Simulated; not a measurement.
The astatine ion At24+, configuration [Kr] 4d9 4f14 5s1 5p1 (not the ground configuration). Calculated with a radial shooting solver on a logarithmic mesh with Libxc functionals: scalar-relativistic Kohn-Sham, BLYP, spin-polarised, spherical densities, point nucleus; open shells are filled with parallel spins first (spin-orbit coupling, left out, can overturn this in heavy ions).

Normalised radial functions P(r) = r R(r), r in bohr:

r          4f down    5s up    5p up
0.0006734   0.0000   0.0957   0.0023
0.0008769   0.0000   0.1153   0.0035
0.001142    0.0000   0.1380   0.0054
0.001487    0.0000   0.1636   0.0083
0.001936    0.0000   0.1918   0.0127
0.002521    0.0000   0.2213   0.0194
0.003283    0.0000   0.2499   0.0296
0.004274    0.0000   0.2737   0.0449
0.005566    0.0000   0.2870   0.0674
0.007247    0.0001   0.2817   0.0998
0.009437    0.0002   0.2475   0.1447
0.01229     0.0005   0.1740   0.2039
0.016       0.0013   0.0546   0.2760
0.02067     0.0032  -0.1007   0.3501
0.02691     0.0080  -0.2759   0.4113
0.03505     0.0192  -0.4111   0.4221
0.04563     0.0443  -0.4243   0.3368
0.05942     0.0974  -0.2430   0.1209
0.07737     0.2011   0.1233  -0.2035
0.1007      0.3840   0.5069  -0.5093
0.1312      0.6674   0.6038  -0.5748
0.1708      1.0364   0.1970  -0.2284
0.2224      1.4088  -0.5154   0.4085
0.2896      1.6417  -0.8879   0.8418
0.3771      1.6029  -0.3958   0.5609
0.4872      1.2913   0.6494  -0.3427
0.6344      0.8141   1.4167  -1.2252
0.826       0.3766   1.2903  -1.3547
1.076       0.1159   0.6409  -0.8075
1.401       0.0208   0.1672  -0.2588
1.824       0.0018   0.0201  -0.0398
2.375       0.0001   0.0009  -0.0024

4f down: eigenvalue -794.35 eV, 0 radial nodes, <r> = 0.394 bohr, 90 % of the charge inside 0.609 bohr. 5s up: eigenvalue -731.15 eV, 4 radial nodes at r = 0.0176, 0.0715, 0.184, 0.418 bohr, <r> = 0.710 bohr, 90 % of the charge inside 0.989 bohr. 5p up: eigenvalue -644.57 eV, 3 radial nodes at r = 0.0660, 0.189, 0.447 bohr, <r> = 0.765 bohr, 90 % of the charge inside 1.07 bohr.

The calculation behind this took 0.33 s of wall time on one thread (processor not recorded).
